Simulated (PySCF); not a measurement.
A series of related molecules.

All values: CAM-B3LYP/def2-SVPD (PySCF) at GFN2-xTB geometries, gas phase, one conformer each. Core orbitals are frozen in the response; Δα² is half the sum of the squared differences of the principal polarisabilities.

Task: Rank by HOMO energy, lowest first.
A. `[C@H](C(F)=O)(C)CC`
B. `CC(C)C(=O)F`
C. `CC[C@@](C)(F)C(=O)F`
D. `C=CC[C@H](C)C(=O)F`

Result: C (-10.63 eV), B (-10.48 eV), A (-10.28 eV), D (-9.23 eV).

Task: Rank by mean static polarisability, lowest first.
A. `CC[C@@](C)(F)C(=O)F`
B. `C=CC[C@H](C)C(=O)F`
C. `CC(C)C(=O)F`
D. `COC[C@H](C)C(=O)F`

Result: C (7.69 Å³), A (9.44 Å³), D (10.20 Å³), B (11.07 Å³).

Task: Rank by polarisability anisotropy Δα, highest first.
A. `[CH3:1][O:2][CH2:3][C@H:4]([CH3:5])[C:6](=[O:7])[F:8]` with C1–O2–C3–C4 -174°, O2–C3–C4–C5 -170°, C3–C4–C6–O7 29°
B. `[CH2:1]=[CH:2][CH2:3][C@H:4]([CH3:5])[C:6](=[O:7])[F:8]` with C1–C2–C3–C4 123°, C2–C3–C4–C5 -67°, C3–C4–C6–O7 10°
C. `[CH3:1][CH2:2][C@@:3]([CH3:4])([F:5])[C:6](=[O:7])[F:8]` with C1–C2–C3–C4 180°, C2–C3–C6–O7 67°
D. `[CH3:1][CH:2]([CH3:3])[C:4](=[O:5])[F:6]` with C1–C2–C4–O5 12° (2-methylpropanoyl fluoride)

Result: B (3.69 Å³), A (1.97 Å³), D (1.45 Å³), C (0.74 Å³).

All values together:

```
             SMILES                 change  formula  μ (D)  HOMO (eV)  LUMO (eV)  α (Å³)  Δα (Å³)  electrons  α per electron (Å³)
   CC[C@H](C)C(=O)F                 parent   C5H9FO   3.33     -10.28       0.70    9.41     1.26         56                0.168
        CC(C)C(=O)F      CH3 replaced by H   C4H7FO   3.24     -10.48       0.60    7.69     1.45         48                0.160
  COC[C@H](C)C(=O)F   CH3 replaced by OCH3  C5H9FO2   3.75      -9.30       0.69   10.20     1.97         64                0.159
 C=CC[C@H](C)C(=O)F  CH3 replaced by vinyl   C6H9FO   3.11      -9.23       0.58   11.07     3.69         62                0.179
CC[C@@](C)(F)C(=O)F        H replaced by F  C5H8F2O   2.84     -10.63       0.31    9.44     0.74         64                0.148
```

Conformers: `[CH3:1][CH2:2][C@H:3]([CH3:4])[C:5](=[O:6])[F:7]` with C1–C2–C3–C4 -178°, C2–C3–C5–O6 -123°; `[CH3:1][CH:2]([CH3:3])[C:4](=[O:5])[F:6]` with C1–C2–C4–O5 12°; `[CH3:1][O:2][CH2:3][C@H:4]([CH3:5])[C:6](=[O:7])[F:8]` with C1–O2–C3–C4 -174°, O2–C3–C4–C5 -170°, C3–C4–C6–O7 29°; `[CH2:1]=[CH:2][CH2:3][C@H:4]([CH3:5])[C:6](=[O:7])[F:8]` with C1–C2–C3–C4 123°, C2–C3–C4–C5 -67°, C3–C4–C6–O7 10°; `[CH3:1][CH2:2][C@@:3]([CH3:4])([F:5])[C:6](=[O:7])[F:8]` with C1–C2–C3–C4 180°, C2–C3–C6–O7 67°.

Task: Give the shifts from the parent, `CC[C@H](C)C(=O)F`.

Result: 
```tsv
SMILES	change in μ (D)	change in HOMO (eV)	change in LUMO (eV)	change in mean α (Å³)
CC(C)C(=O)F	-0.09	-0.20	-0.10	-1.72
COC[C@H](C)C(=O)F	+0.42	+0.98	-0.01	+0.79
C=CC[C@H](C)C(=O)F	-0.22	+1.05	-0.12	+1.66
CC[C@@](C)(F)C(=O)F	-0.49	-0.35	-0.39	+0.03
```

Run times: 5 timed runs behind this (TDDFT CAM-B3LYP/def2-SVPD; inputs of 13 to 17 atoms) needed 26 s to 1.9 min of wall time each (median 66 s), on one thread of Arm Neoverse V1 or Arm Neoverse V2 (where recorded). Some hosts were shared with other jobs, which can slow a run.
